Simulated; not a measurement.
Saddle point of CH₆AlNO, closed shell (CH₆AlNO ([CH3][NH][AlH][OH]) → CH₅N ([CH3][NH2]) + AlHO ([O][AlH]) (still joined by a long Al–N bond); bonds formed: N2–H5; bonds broken: O4–H5; bonds weakened to dative contacts: Al1–N2), PBE0-D4/def2-TZVP structure:

```
atom    x (Å)    y (Å)    z (Å)
 Al1  -0.9210  -0.0758   1.4741
  N2   0.5156   0.0656   0.1741
  C3   0.3662  -0.2448  -1.2450
  O4  -0.9449   1.5696   1.4177
  H5   0.0793   1.1319   0.5283
  H6  -1.5090  -1.4197   2.0422
  H7   1.4721  -0.0709   0.4788
  H8   1.0862   0.3078  -1.8538
  H9   0.4895  -1.3123  -1.4451
 H10  -0.6340   0.0486  -1.5713
```

Energies are electronic, without zero-point energy. Barriers and step energies count from the start structure reached by relaxing down the imaginary mode; all methods use the PBE0-D4 structures, on which another method's saddle can fall below an end. Basis: def2-TZVPP, with def2-QZVPP for the basis limit; cores frozen in the correlated methods. B3LYP uses VWN-RPA correlation. Extrapolation: Hartree–Fock as exp(−7.88 √X), correlation as X^−2.97.

```json
{"method": "SPW92", "barrier (kcal/mol)": "40.14", "step energy (kcal/mol)": "40.25"}
{"method": "PBE-D4", "barrier (kcal/mol)": "43.20", "step energy (kcal/mol)": "38.81"}
{"method": "BLYP-D4", "barrier (kcal/mol)": "45.45", "step energy (kcal/mol)": "38.59"}
{"method": "r2SCAN-D4", "barrier (kcal/mol)": "47.77", "step energy (kcal/mol)": "42.60"}
{"method": "B97M-V", "barrier (kcal/mol)": "51.78", "step energy (kcal/mol)": "43.62"}
{"method": "PBE0-D4", "barrier (kcal/mol)": "?", "step energy (kcal/mol)": "43.93"}
{"method": "B3LYP-D4", "barrier (kcal/mol)": "50.04", "step energy (kcal/mol)": "42.95"}
{"method": "r2SCAN0-D4", "barrier (kcal/mol)": "?", "step energy (kcal/mol)": "46.14"}
{"method": "BHLYP-D4", "barrier (kcal/mol)": "?", "step energy (kcal/mol)": "48.09"}
{"method": "CAM-B3LYP-D4", "barrier (kcal/mol)": "51.61", "step energy (kcal/mol)": "45.01"}
{"method": "wB97X-V", "barrier (kcal/mol)": "51.75", "step energy (kcal/mol)": "44.95"}
{"method": "wB97M-V", "barrier (kcal/mol)": "51.23", "step energy (kcal/mol)": "44.36"}
{"method": "B2PLYP", "barrier (kcal/mol)": "49.87", "step energy (kcal/mol)": "42.20"}
{"method": "PBE-QIDH", "barrier (kcal/mol)": "51.25", "step energy (kcal/mol)": "45.06"}
{"method": "RPA on PBE", "barrier (kcal/mol)": "49.63", "step energy (kcal/mol)": "41.30"}
{"method": "HF", "barrier (kcal/mol)": "66.59", "step energy (kcal/mol)": "53.51"}
{"method": "MP2", "barrier (kcal/mol)": "49.19", "step energy (kcal/mol)": "42.26"}
{"method": "CCSD", "barrier (kcal/mol)": "54.35", "step energy (kcal/mol)": "45.87"}
{"method": "CCSD(T)", "barrier (kcal/mol)": "51.25", "step energy (kcal/mol)": "43.50"}
```

(1) Fill in the withheld barriers. (Judge from chemistry; the value comes from the calculation.)

No T1 diagnostic of these runs exceeds 0.022.

Answers

(1) The calculation gives: r2SCAN0-D4 51.77; BHLYP-D4 56.45; PBE0-D4 49.02 kcal/mol. Each is the energy of the saddle less that of the start structure, by the same method.

For comparison, the barrier by CCSD(T) at an estimated basis limit (MP2 extrapolated from triple and quadruple zeta, plus CCSD(T) − MP2 in triple zeta) is 51.36 kcal/mol.

Labels in which every atom is bracketed show which atoms are joined, not bond orders.

For scale, one of the runs: CCSD(T)/def2-TZVPP, 219 basis functions, launched by `dft run in.yaml --threads 4 --pin off --events-out ev --progress --plain --max-ram 9574MiB`. Time: 60 s of wall clock on 4 CPU threads of an Arm Neoverse V1; the host was shared. Peak host memory: 3.4 GiB.
